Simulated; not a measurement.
Reactions of C$_{3}$H$_{6}$OSe, SMILES `C[Se]C(C)=O`.

Computed with an electronic-structure code on PBE0-D4/def2-TZVP structures; ΔE is electronic, products minus reactants. CBS: MP2 limit from def2 TZ/QZ plus the TZ coupled-cluster correction, frozen cores. This one scheme is used for every species. Functionals use def2-TZVPP. For As, Se outer-core shells are correlated without core-valence functions, which leaves a few kJ/mol of doubt a bond. Scalar relativity is left out up to krypton. Each species was taken in one conformer, which may not be the lowest.

```json
{"reaction": "`C[Se]C(C)=O` + `[AsH3]` → `C[Se][AsH2]` + `CC=O`", "CCSD(T)/CBS(def2) (kJ/mol)": "-33"}
{"reaction": "`C[Se]C(C)=O` + `C#COCF` → `C#COC(C)F` + `CC(=O)[SeH]`", "CCSD(T)/CBS(def2) (kJ/mol)": "?"}
{"reaction": "`C[Se]C(C)=O` + `CCO[SiH2]Cl` → `CC(C)O[SiH2]Cl` + `CC(=O)[SeH]`", "CCSD(T)/CBS(def2) (kJ/mol)": "-17"}
{"reaction": "`C[Se]C(C)=O` + `OCF` → `C[Se]C(O)F` + `CC=O`", "CCSD(T)/CBS(def2) (kJ/mol)": "46"}
{"reaction": "`C[Se]C(C)=O` + `CNC` → `CC(=O)N(C)C` + `C[SeH]`", "CCSD(T)/CBS(def2) (kJ/mol)": "-46"}
```

(1) Fill in the missing values. (Best estimate.)

Largest T1 diagnostic: 0.014, for `CC=O`.

Results:

(1) The calculation gave: `C[Se]C(C)=O` + `C#COCF` → `C#COC(C)F` + `CC(=O)[SeH]`: -31.0 kJ/mol.

Wall-clock times of runs on species here: PBE0-D4/def2-TZVP vibrational analysis (10 runs), 4.7 s to 5.4 min each. They ran on 2 to 4 threads of various AMD EPYC, Arm Neoverse and Intel Xeon processors (where recorded), plus one NVIDIA H100 GPU for one of the runs. Some shared hosts and GPUs; development build.
